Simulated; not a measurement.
## 1,2-elimination

Start structure (C$_{2}$H$_{7}$AlS, closed shell), relaxed at PBE0-D4/def2-TZVP:

Al1  (-0.974, 1.014, 0.233)
C2  (0.540, -0.169, -0.138)
C3  (0.251, -1.665, -0.013)
S4  (-0.737, 3.186, 0.085)
H5  (0.558, 3.113, -0.269)
H6  (-2.421, 0.520, 0.650)
H7  (0.908, 0.067, -1.145)
H8  (1.360, 0.120, 0.533)
H9  (-0.538, -1.984, -0.699)
H10  (-0.082, -1.930, 0.994)
H11  (1.135, -2.272, -0.232)
(Å)

The step: C₂H₇AlS ([CH3][CH2][AlH][SH]) → AlHS ([AlH][S]) + C₂H₆ (CC); bonds formed: C2–H5; bonds broken: Al1–C2, S4–H5. Computed with an electronic-structure code (basis: def2-TZVPP and def2-QZVPP); correlated methods freeze the cores. Extrapolation: Hartree–Fock as exp(−7.88 √X), correlation as X^−2.97. Energies below are by CCSD(T) at an estimated basis limit (MP2 extrapolated from triple and quadruple zeta, plus CCSD(T) − MP2 in triple zeta).

(1) What are the electronic barrier and the energy of the step, from the start structure to the end structure? (To be estimated.)

The T1 diagnostic stays at or below 0.017.

## Answers

(1) By the calculation: Barrier 185.9 kJ/mol; step energy 75.2 kJ/mol (uphill); reverse barrier, their difference, 110.7 kJ/mol. Barrier and step energy count from the start structure, the reverse barrier from the end structure.

The saddle point: One imaginary mode of 1352i cm⁻¹.
```
  pair  start (Å)  saddle (Å)  end (Å)
 C2–H5       3.28        1.44     1.10
Al1–C2       1.96        2.11     3.02
 S4–H5       1.34        1.76     3.27
```

Zero-point energy (harmonic, PBE0-D4): ZPE is 212.1 kJ/mol at the start and 207.4 kJ/mol at the saddle, so the barrier goes from 185.9 to 181.2 kJ/mol.

Labels in which every atom is bracketed show which atoms are joined, not bond orders.

For scale, one of the runs: CCSD(T)/def2-TZVPP, 244 basis functions, launched by `dft run in.yaml --threads 4 --pin off --events-out ev --progress --plain --max-ram 9574MiB`. Time: 98 s of wall clock on 4 CPU threads of an Intel Xeon; the host was shared. Peak host memory: 4.5 GiB.
